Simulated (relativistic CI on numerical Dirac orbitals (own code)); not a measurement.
# Calculated levels, Lv⁸⁵⁺

These numbers are calculated, not measured: Dirac-Coulomb-Breit CI, separate exchange-only KLI orbitals for each configuration, model QED, unscaled Slater integrals (own radial code, finite nucleus).

Configuration list (outside the closed core [Ar] 3d10): 4s2 4p, 4s2 4d, 4s 4p2, 4s2 4f, 4p3, 4s 4p 4d, 4s 4p 4f, 4p 4d2, 4s 4d2, 4p 4f2, 4p2 4d, 4s 4d 4f, 4p2 4f, 4s2 5s, 4s 4f2, 4s2 5p. Levels of other configurations are missing.

The lowest level is 4s2 4p 2P°_1/2, with 100 % of that term; Hund's rules for 4s2 4p give 2P° with J = 1/2, in agreement.

```
No.  Configuration  Term    J   E (eV)    %  jj configuration (%)
  1         4s2 4p   2P°  1/2     0.00  100           4p1/2 (100)
  2     4s 4p2(3P)    4P  1/2   220.50   47      4s 4p1/2^2 (100)
  3         4s2 4p   2P°  3/2  1195.83   99            4p3/2 (99)
  4     4s 4p2(3P)    4P  3/2  1386.82   86  4s 4p1/2 4p3/2 (100)
  5     4s 4p2(1D)    2D  5/2  1404.44   65  4s 4p1/2 4p3/2 (100)
  6     4s 4p2(1D)    2D  3/2  1425.22   53   4s 4p1/2 4p3/2 (95)
  7     4s 4p2(3P)    2P  1/2  1428.97   67  4s 4p1/2 4p3/2 (100)
  8         4s2 4d    2D  3/2  1521.37   95            4d3/2 (95)
  9            4p3   2P°  3/2  1644.91   46            4p3/2 (94)
 10       4s 4p 4d   4F°  3/2  1694.49   74   4s 4p1/2 4d3/2 (98)
 11       4s 4p 4d   2F°  5/2  1712.13   37  4s 4p1/2 4d3/2 (100)
 12         4s2 4d    2D  5/2  1722.84   99            4d5/2 (99)
 13       4s 4p 4d   4D°  1/2  1737.74   52  4s 4p1/2 4d3/2 (100)
 14       4s 4p 4d   2P°  3/2  1743.14   32   4s 4p1/2 4d3/2 (96)
 15       4s 4p 4d   4P°  5/2  1915.12   38  4s 4p1/2 4d5/2 (100)
 16       4s 4p 4d   2F°  7/2  1929.96   41   4s 4p1/2 4d5/2 (99)
 17       4s 4p 4d   2F°  5/2  1940.60   49   4s 4p1/2 4d5/2 (99)
 18       4s 4p 4d   2P°  3/2  1943.40   40   4s 4p1/2 4d5/2 (99)
 19     4p2(1S) 4d    2D  3/2  1947.76   43    4p1/2^2 4d3/2 (99)
 20         4s2 4f   2F°  5/2  2044.18   99            4f5/2 (99)
 21         4s2 4f   2F°  7/2  2111.31   99            4f7/2 (99)
 22     4p2(1S) 4d    2D  5/2  2166.34   36    4p1/2^2 4d5/2 (97)
 23       4s 4p 4f    4G  5/2  2233.32   67   4s 4p1/2 4f5/2 (99)
 24       4s 4p 4f    2G  7/2  2249.59   37   4s 4p1/2 4f5/2 (99)
 25       4s 4p 4f    2D  5/2  2258.48   31   4s 4p1/2 4f5/2 (99)
 26       4s 4p 4f    4F  3/2  2259.53   46  4s 4p1/2 4f5/2 (100)
 27       4s 4p 4f    4D  7/2  2304.37   38  4s 4p1/2 4f7/2 (100)
 28       4s 4p 4f    2G  9/2  2320.67   42  4s 4p1/2 4f7/2 (100)
 29       4s 4p 4f    2G  7/2  2325.13   43   4s 4p1/2 4f7/2 (99)
 30       4s 4p 4f    2D  5/2  2328.82   42   4s 4p1/2 4f7/2 (97)
```

Energies count from the lowest computed level; ° marks odd parity. Percentages are summed over parent terms; the parents shown are those of the largest component, closed shells are left out there. Filled j subshells are mostly left out of the jj labels.

The mean weight of the leading LS term, summed over parents, in these 30 levels is 58 %, and that of the leading jj configuration (from the same eigenvectors) 99 %, so jj coupling describes them better and the LS labels are nominal.

At this charge energies of transitions that change n are usually good to better than 1 %, and those within a shell (Δn = 0) to a few per cent.

LS names give the leading component of a level, which can be under half, so a name can repeat, a term be missing and a line seem to break the LS rules.

The run behind this took 0.96 s of wall time on one thread (processor not recorded).
